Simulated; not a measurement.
Two structures, one formula

The two ends of one reaction step of C₂H₆AlCl₂N, closed shell (PBE0-D4/def2-TZVP).

A:

Al1  (-1.587, -0.143, -1.522)
C2  (1.044, -0.347, 1.369)
Cl3  (-0.666, -1.335, -2.962)
Cl4  (-3.631, 0.246, -1.642)
N5  (-0.645, 0.535, -0.214)
C6  (0.772, 0.374, 0.061)
H7  (0.608, -1.348, 1.357)
H8  (0.610, 0.198, 2.212)
H9  (2.118, -0.439, 1.548)
H10  (-1.111, 1.093, 0.486)
H11  (1.221, -0.185, -0.765)
H12  (1.268, 1.352, 0.072)
(Å)

B:

```
12
angstrom
Al -0.8807 -0.6118 -0.4415
C 0.1625 -1.4635 0.9664
Cl -0.6762 -1.3651 -2.4274
Cl -2.8658 0.0146 0.0287
N -0.0536 1.1874 -0.7139
C 0.9388 1.6758 -0.1046
H -0.2411 -2.4598 1.1707
H 0.1253 -0.9132 1.9120
H 1.2119 -1.6038 0.6882
H -0.4710 1.7877 -1.4216
H 1.4268 1.0804 0.6632
H 1.3231 2.6711 -0.3202
```

Basis: def2-TZVPP; cores frozen in the correlated methods. B3LYP uses VWN-RPA correlation.

Problem. Which structure is lower at CCSD(T), and by how much? (Judge from chemistry; the value comes from the calculation.)

Solution. The calculation gives: A, by 7.88 kcal/mol (electronic energy, against the other). By their contacts, A is C₂H₆AlCl₂N ([CH3][CH2][NH][Al]([Cl])[Cl]) and B is C₂H₆AlCl₂N ([CH2][NH][Al]([CH3])([Cl])[Cl]).

All methods give the same order:

```json
{"method": "SPW92", "E(B) − E(A) (kcal/mol)": "13.87"}
{"method": "PBE-D4", "E(B) − E(A) (kcal/mol)": "9.02"}
{"method": "BLYP-D4", "E(B) − E(A) (kcal/mol)": "6.06"}
{"method": "r2SCAN-D4", "E(B) − E(A) (kcal/mol)": "8.88"}
{"method": "B97M-V", "E(B) − E(A) (kcal/mol)": "8.57"}
{"method": "PBE0-D4", "E(B) − E(A) (kcal/mol)": "10.49"}
{"method": "B3LYP-D4", "E(B) − E(A) (kcal/mol)": "7.65"}
{"method": "r2SCAN0-D4", "E(B) − E(A) (kcal/mol)": "10.28"}
{"method": "BHLYP-D4", "E(B) − E(A) (kcal/mol)": "8.73"}
{"method": "CAM-B3LYP-D4", "E(B) − E(A) (kcal/mol)": "9.28"}
{"method": "wB97X-V", "E(B) − E(A) (kcal/mol)": "9.58"}
{"method": "wB97M-V", "E(B) − E(A) (kcal/mol)": "8.34"}
{"method": "B2PLYP", "E(B) − E(A) (kcal/mol)": "8.84"}
{"method": "PBE-QIDH", "E(B) − E(A) (kcal/mol)": "11.49"}
{"method": "RPA on PBE", "E(B) − E(A) (kcal/mol)": "7.98"}
{"method": "HF", "E(B) − E(A) (kcal/mol)": "7.13"}
{"method": "MP2", "E(B) − E(A) (kcal/mol)": "10.16"}
{"method": "CCSD", "E(B) − E(A) (kcal/mol)": "8.47"}
{"method": "CCSD(T)", "E(B) − E(A) (kcal/mol)": "7.88"}
```

No T1 diagnostic of these runs exceeds 0.011.

Labels in which every atom is bracketed show which atoms are joined, not bond orders.

For scale, one of the runs: CCSD(T)/def2-TZVPP, 303 basis functions, launched by `dft run in.yaml --threads 8 --pin off --events-out ev --progress --plain --max-ram 19148MiB`. Time: 4.2 min of wall clock on 8 CPU threads of an Intel Xeon; the host was shared. Peak host memory: 10 GiB.
